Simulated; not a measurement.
All-electron atom: Re II in [Xe] 4f14 5d5 6s1 (the NIST ground configuration).

Method: scalar-relativistic Kohn-Sham, PBE, spin-unpolarised, spherical densities, finite nucleus; Fermi nuclear charge, rms radius 5.3698 fm; computed with a radial shooting solver on a logarithmic mesh with Libxc functionals.

Energy parts (eV):
| part | energy |
|---|---|
| total | -454133.36 |
| kinetic | 501655.33 |
| electron-nucleus | -1123426.52 |
| Hartree | 176621.40 |
| exchange-correlation | -8983.56 |

Orbitals (lengths in bohr, moments of r in powers of bohr; r(90%) holds 90 % of the orbital's charge):
orbital  occ.  eigenvalue (eV)  r(90%)
1s          2        -71644.29  0.0329
2s          2        -12428.95   0.118
2p          6        -10850.29   0.111
3s          2        -2883.539   0.289
3p          6        -2417.805   0.296
3d         10        -1889.074   0.278
4s          2        -607.8734   0.632
4p          6        -455.0580   0.681
4d         10        -263.1040   0.749
5s          2         -92.9817    1.49
5p          6         -54.8145    1.76
4f         14         -50.0756   0.955
5d          5         -12.9438    2.91
6s          1         -12.6791    4.19

The highest occupied level is 6s at -12.679 eV. The electron density at the nucleus is 1.649e+06 e/bohr^3 (large components only). Summed over all electrons, <r^2> = 53.52 bohr^2, which gives a Langevin (diamagnetic) susceptibility term of -42.4 x 10^-6 cm^3/mol. The density falls to 0.001 e/bohr^3 at r = 4.24 bohr.

The calculation behind this took 0.21 s of wall time on one thread (processor not recorded).
